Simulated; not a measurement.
Species: the americium ion Am4+. Configuration: [Hg] 5f5 6p5 7s1 (not the ground configuration). Calculated with a radial shooting solver on a logarithmic mesh with Libxc functionals: scalar-relativistic Kohn-Sham, RPBE, spin-unpolarised, spherical densities, finite nucleus; Fermi nuclear charge, rms radius 5.9048 fm.

Normalised radial functions P(r) = r R(r), r in bohr:

```
   r/bohr * 7s (the largest magnitude, 0.721, reaches the edge; | marks zero)
 0.002559                             | *
 0.003495                             | *
 0.004775                             | *
 0.006576                             | *
 0.008984                             | *
  0.01227                             |*
   0.0169                            *|
  0.02309                           * |
  0.03155                         *   |
  0.04344                          *  |
  0.05935                             *
  0.08108                             |   *
   0.1117                             |    *
   0.1525                             *
   0.2084                       *     |
    0.287                        *    |
   0.3921                             |    *
   0.5356                             |         *
   0.7376                           * |
    1.008              *              |
    1.377                     *       |
    1.896                             |             *
     2.59                             |                          *
    3.538                             |                    *
    4.873                             |       *
    6.657                             |*
    9.095                             *
```

7s: eigenvalue -33.596 eV, 6 radial nodes at r = 0.0145, 0.0601, 0.154, 0.336, 0.706, 1.56 bohr, <r> = 2.87 bohr, 90 % of the charge inside 4.02 bohr.

The calculation behind this took 0.25 s of wall time on one thread (processor not recorded).
